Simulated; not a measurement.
Values are calculated unless marked as measured or tabulated.
Task: Isoelectronic series with 79 electrons, all held in the configuration [Xe] 4f14 5d10 6s1, which need not be the ground one along the series. Code: a radial shooting solver on a logarithmic mesh with Libxc functionals. Model: scalar-relativistic Kohn-Sham, BLYP, spin-polarised, spherical densities, finite nucleus; open shells are filled with parallel spins first (spin-orbit coupling, left out, can overturn this in heavy ions); Fermi nuclear charge, rms radius of each element as measured or else 0.836 A^(1/3) + 0.57 fm. Total energies (hartree) and mean radii <r> (bohr) (* marks an orbital that is empty in some or all of the ions):

ion,E (hartree),6s down*,6s up,5d down
Au,-19008.6340,2.898,2.861,1.617
Hg+,-19618.6142,2.530,2.512,1.469
Tl2+,-20240.7904,2.287,2.276,1.360
Pb3+,-20875.2028,2.106,2.098,1.275
Po5+,-22181.1884,1.842,1.838,1.144
At6+,-22853.1270,1.741,1.737,1.091
Rn7+,-23537.3744,1.653,1.650,1.045
Fr8+,-24234.8277,1.576,1.573,1.004
Ra9+,-24945.2320,1.507,1.505,0.9666
Ac10+,-25669.0526,1.445,1.443,0.9326
Th11+,-26405.6430,1.389,1.387,0.9015
Pa12+,-27156.4632,1.338,1.336,0.8729
U13+,-27919.9764,1.291,1.289,0.8463
Np14+,-28698.5423,1.247,1.246,0.8216

Estimate the row of Bi4+.

Result: E (hartree) -21521.9821; 6s down* 1.961; 6s up 1.956; 5d down 1.204.

Time and hardware: 15 timed runs behind this took 0.32 to 0.33 s of wall time each (median 0.32 s), on one thread (processor not recorded).
